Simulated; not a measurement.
PBE against CCSD(T) for Be(Me). Each level is taken at its own relaxed geometries (where no basis is named, def2-TZVP; correlated levels with the program's default frozen cores; DFT functionals carry a dispersion term only where D3 is named; B3LYP without a tag has the VWN-RPA local term).

The structure compared is the lowest at CCSD(T) among those that both levels reach and that pass the checks made (modes over 15 cm⁻¹, clear bonding, no singlet with degenerate open orbitals and, where defined, T1 under 0.022 for singlets or 0.03 for open shells and <S²> within 0.1 of the pure value). Its geometry at CCSD(T):

```xyz
5

Be    -1.1490    -0.6507    -0.9062
C      0.0712     0.0404     0.0562
H      0.6328    -0.7270     0.6047
H     -0.3466     0.7343     0.7971
H      0.7915     0.6031    -0.5517
```
Charge 0, spin multiplicity 2.

```csv
quantity,B3LYP/6-31G*,HF/6-31G*,PBE,r2SCAN,B3LYP (VWN5),PBE0,CCSD(T)
mean C–Be bond of the doublet (Å),1.692,1.707,…,1.687,1.687,1.686,1.701
mean C–H bond of the doublet (Å),1.099,1.090,…,1.096,1.096,1.096,1.098
highest mode of the doublet (cm⁻¹),3085,3216,…,3085,3063,3104,3081
harmonic zero-point energy of the doublet (kcal/mol),22.05,23.33,…,21.74,21.78,21.86,21.87
```

Q: Estimate the withheld PBE values from the levels shown.

A: 
- mean C–Be bond of the doublet (Å), PBE: 1.690
- mean C–H bond of the doublet (Å), PBE: 1.103
- highest mode of the doublet (cm⁻¹), PBE: 3023
- harmonic zero-point energy of the doublet (kcal/mol), PBE: 21.26

PBE − CCSD(T): mean C–Be bond of the doublet (Å) -0.011; mean C–H bond of the doublet (Å) +0.005; highest mode of the doublet (cm⁻¹) -58; harmonic zero-point energy of the doublet (kcal/mol) -0.62.

Open shells are unrestricted. CCSD(T) started from a stationary point reached with PBE0/def2-TZVP. Only some starts were tried; other isomers or loose complexes may lie lower. Multiplicity 4 is left out (borderline bonding at CCSD(T)). Modes are matched by rank, not by symmetry. The multiplicity alone is fixed; the levels may sit in different spatial states. 

CCSD(T) is a level with limits of its own, so these are differences from it and not errors. Differences are taken before rounding.
Like structures have the same bonds, angles within 12° and torsions within 30°; open shells and d-metal species must also agree within 0.045 Å and 12 % in the top mode, and such a diatomic may not be both longer by over 0.015 Å and stiffer by over 3 % at one level, to screen out the grossest mismatches of electronic state.
CCSD(T): Frozen core orbitals: 1, fewer than the noble-gas cores hold.
Bonds are judged by distance (1.2 times the sum of covalent radii, 1.32 for bridging hydrogen, 1.5 where pieces are held stiffly; atoms across a flat four-ring of two O, N, S or halogen bridges, and doubly bridged s-block atoms, are not joined).
